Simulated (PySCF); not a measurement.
Screening by computed properties: pick the candidate that meets the target.

All species are isolated and taken at one optimised geometry, non-relativistic unless stated. Electronic properties by PySCF.

The conformers computed, where there is a choice (atom-mapped SMILES and torsion angles):
- `[CH:1]#[C:2][CH2:3][P:4](=[CH2:5])([CH3:6])[CH3:7]`: C2–C3–P4–C5 180°
- `[CH3:1][C:2]([CH3:3])([CH3:4])[P:5]1[CH:6]=[CH:7]1`: C1–C2–P5–C6 -159°
- `[CH2:1]=[N:2][CH2:3][Si@@H:4]([Cl:5])/[CH:6]=[CH:7]/[C:8]#[N:9]`: C1–N2–C3–Si4 -110°, N2–C3–Si4–Cl5 -174°, C3–Si4–C6–C7 24°
- `[CH2:1]=[CH:2][c:3]1[c:4]([Cl:5])[n:6][cH:7][n:8]1[SiH3:9]`: C1–C2–C3–C4 -3°
- `[CH:1]#[C:2][P:3]([NH2:4])[CH:5]=[CH2:6]`: C2–P3–C5–C6 128°, H–N4–P3–C2 -35°, H–N4–P3–C2 95°
- `[CH2:1]=[CH:2][C@H:3]1[CH2:4][Si@@H:5]([OH:6])[CH2:7]1`: C1–C2–C3–C4 124°, H–O6–Si5–C4 46°
- `[CH3:1][CH2:2][C:3]([CH3:4])([CH3:5])[C:6]#[P:7]`: C1–C2–C3–C4 178°
- `[CH3:1][C:2]#[C:3][PH:4][CH2:5][CH2:6][CH3:7]`: C3–P4–C5–C6 -72°, P4–C5–C6–C7 -61°

(1) Wanted: smallest rotational constant between 0.55 GHz and 0.8 GHz (GFN2-xTB) and electronic spatial extent ⟨r²⟩ about the centre of nuclear charge above 1100 bohr² (CAM-B3LYP/def2-SVPD), at GFN2-xTB geometries. Which candidate meets both?
A. `n1(c(c(Cl)nc1)C=C)[SiH3]`
B. `C#CCP(=C)(C)C`
C. `CC(C)(C)P1C=C1`
D. `C(=C\[Si@H](Cl)CN=C)/C#N`
E. `C#CP(N)C=C`
F. `C(C)(CC)(C#P)C`
G. `C=C[C@H]1C[Si@@H](O)C1`

(2) Wanted: HOMO energy above -7 eV (CAM-B3LYP/def2-SVPD) and dipole moment below 4 D (CAM-B3LYP/def2-SVPD), at GFN2-xTB geometries. Which candidate meets both?
A. `c1(n([SiH3])cnc1Cl)C=C`
B. `Cc1cpc[nH]1`
C. `C=NC[Si@@H](Cl)/C=C/C#N`
D. `CC(C)(C)P1C=C1`
E. `C#CCP(=C)(C)C`
F. `C=C[C@H]1C[Si@@H](O)C1`
G. `CC#CPCCC`

(3) Wanted: HOMO–LUMO gap below 8.6 eV (CAM-B3LYP/def2-SVPD) and static isotropic polarisability below 90 au (CAM-B3LYP/def2-SVPD), at GFN2-xTB geometries. Which candidate meets both?
A. `C=C[C@H]1C[Si@@H](O)C1`
B. `CC1=CP=CN1`
C. `CC(C)(C)P1C=C1`
D. `C#CP(N)C=C`
E. `C#CCP(=C)(C)C`

## Answers

(1) A. Computed values:
```
                 species  smallest rotational constant  electronic spatial extent ⟨r²⟩ about the centre of nuclear charge
C(=C\[Si@H](Cl)CN=C)/C#N                     0.484 GHz                                                         2164 bohr²
n1(c(c(Cl)nc1)C=C)[SiH3]                     0.618 GHz                                                         1739 bohr²
  C=C[C@H]1C[Si@@H](O)C1                     1.076 GHz                                                         1155 bohr²
          C(C)(CC)(C#P)C                     1.260 GHz                                                         1061 bohr²
           C#CCP(=C)(C)C                     1.375 GHz                                                         1030 bohr²
          CC(C)(C)P1C=C1                     1.662 GHz                                                          917 bohr²
              C#CP(N)C=C                     1.764 GHz                                                          737 bohr²
```

(2) E. Computed values:
```csv
species,HOMO energy,dipole moment
C=NC[Si@@H](Cl)/C=C/C#N,-9.32 eV,5.32 D
C=C[C@H]1C[Si@@H](O)C1,-8.60 eV,1.06 D
CC#CPCCC,-7.82 eV,1.57 D
CC(C)(C)P1C=C1,-7.62 eV,1.39 D
c1(n([SiH3])cnc1Cl)C=C,-7.48 eV,4.70 D
Cc1cpc[nH]1,-7.32 eV,3.70 D
C#CCP(=C)(C)C,-6.56 eV,2.62 D
```

(3) B. Computed values:
```csv
species,HOMO–LUMO gap,static isotropic polarisability
C#CCP(=C)(C)C,7.63 eV,101.2 au
CC1=CP=CN1,8.31 eV,76.5 au
CC(C)(C)P1C=C1,8.46 eV,92.6 au
C#CP(N)C=C,8.84 eV,80.0 au
C=C[C@H]1C[Si@@H](O)C1,9.41 eV,87.0 au
```

Timing: 9 timed runs behind this (TDDFT CAM-B3LYP/def2-SVPD; inputs of 12 to 18 atoms) needed 16 s to 2.4 min of wall time each (median 2 min), on one thread of Arm Neoverse N1 or Intel Xeon 6975P-C (where recorded). Some hosts were shared with other jobs, which can slow a run.
